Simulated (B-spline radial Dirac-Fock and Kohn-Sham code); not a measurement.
# Photoemission from Cf²⁺ at 7400 eV, detector at θ = 60°, φ = 180°

System: Cf²⁺, [Rn] 5f10. Method: Dirac-Hartree-Slater photoionisation with a Latter tail; cross sections with all multipoles, angular parameters from the dipole term and its interference with E2. Computed with a radial finite-basis atomic code. Thresholds are orbital energies of the model. For linearly polarised light dσ/dΩ = σ/(4π) [1 + β P₂(cos θ) + (δ + γ cos²θ) sin θ cos φ], with θ from the polarisation vector and φ the angle between the beam and the projection of the electron momentum on the plane normal to the polarisation. The dipole factor is 1 + βP₂ and the non-dipole term is the rest of the bracket. Open shells are filled statistically over j.

```csv
subshell,threshold (eV),σ (kb),β,γ,δ,dipole factor,non-dipole term,dσ/dΩ (kb/sr)
3s,6747.9,8.27,1.62,1.82,0.003,0.797,-0.397,0.263
3p1/2,6367.1,12.6,1.20,0.72,0.096,0.851,-0.238,0.612
3p3/2,5118.6,31.3,1.39,0.04,0.019,0.827,-0.024,2.00
3d3/2,4507.0,37.3,1.15,-0.04,0.086,0.856,-0.066,2.34
3d5/2,4262.3,48.2,1.22,0.14,0.078,0.848,-0.098,2.87
4s,1804.1,3.02,1.72,0.37,-0.008,0.785,-0.074,0.171
4p1/2,1625.5,4.03,1.68,0.02,-0.015,0.790,+0.008,0.256
4p3/2,1287.8,8.52,1.70,-0.04,0.015,0.788,-0.003,0.532
4d3/2,1001.6,7.45,1.42,0.49,0.084,0.822,-0.178,0.382
4d5/2,940.6,9.66,1.34,0.62,0.079,0.833,-0.202,0.485
4f5/2,562.1,2.34,0.98,1.22,0.263,0.878,-0.493,0.0718
4f7/2,545.2,2.82,0.93,1.25,0.270,0.883,-0.504,0.0851
5s,426.6,0.878,1.74,0.21,-0.008,0.783,-0.038,0.0520
5p1/2,352.9,1.08,1.72,0.01,-0.015,0.785,+0.010,0.0686
5p3/2,266.4,2.17,1.74,-0.01,0.016,0.783,-0.013,0.133
5d3/2,157.3,1.55,1.46,0.58,0.080,0.818,-0.194,0.0768
5d5/2,144.3,1.98,1.34,0.69,0.077,0.832,-0.217,0.0968
5f5/2,25.42,0.198,0.97,1.24,0.255,0.879,-0.489,0.00614
5f7/2,23.61,0.231,0.92,1.26,0.263,0.885,-0.501,0.00705
6s,75.76,0.180,1.74,0.18,-0.008,0.782,-0.031,0.0108
6p1/2,53.63,0.186,1.72,0.01,-0.015,0.785,+0.010,0.0118
6p3/2,39.79,0.322,1.75,0.00,0.017,0.782,-0.015,0.0197
```
